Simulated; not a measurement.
Values are calculated unless marked as measured or tabulated.
All-electron atom: Cf VII in [Xe] 4f14 5d9 5f7 6s2 6p6 (not the ground configuration). Code: a radial shooting solver on a logarithmic mesh with Libxc functionals. Model: scalar-relativistic Kohn-Sham, PBEsol, spin-polarised, spherical densities, finite nucleus; open shells are filled with parallel spins first (spin-orbit coupling, left out, can overturn this in heavy ions); Fermi nuclear charge, rms radius 5.84 fm (estimated from 0.836 A^(1/3) + 0.57 fm). Some entries of the table are withheld. Estimate them.

orbital  occ.  eigenvalue (eV)  <r> (bohr)
1s up       1        -135535.9     0.01240
1s down     1        -135535.9     0.01240
2s up       1        -26053.06     0.05200
2s down     1        -26052.75     0.05200
2p up       3        -21158.17     0.04936
2p down     3        -21157.89     0.04936
3s up       1        -6778.521      0.1344
3s down     1        -6777.258      0.1344
3p up       3        -5439.291      0.1401
3p down     3        -5437.958      0.1401
3d up       5        -4385.897      0.1278
3d down     5        -4384.739      0.1278
4s up       1        -1856.180      0.2890
4s down     1        -1855.183      0.2890
4p up       3        -1419.527      0.3140
4p down     3        -1418.643      0.3140
4d up       5        -1018.609      0.3247
4d down     5        -1017.608      0.3246
4f up       7        -608.1145      0.3155
4f down     7        -606.7182      0.3153
5s up       1        -493.7556      0.5883
5s down     1        -489.2640      0.5864
5p up       3        -353.9695      0.6636
5p down     3        -348.4890      0.6616
5d up       5              (1)      0.7611
5d down     4              (2)      0.7601
6s up       1        -136.1403         (3)
6s down     1        -131.7273         (4)
6p up       3              (5)       1.453
6p down     3              (6)       1.477
5f up       7         -88.5258      0.9965
5f down     0         -82.8510       1.015

Answer. 
(1) 5d up eigenvalue (eV): -216.7948
(2) 5d down eigenvalue (eV): -210.7237
(3) 6s up <r> (bohr): 1.224
(4) 6s down <r> (bohr): 1.239
(5) 6p up eigenvalue (eV): -97.9947
(6) 6p down eigenvalue (eV): -94.9181

Time and hardware: the run behind this needed 0.31 s on one thread (processor not recorded).
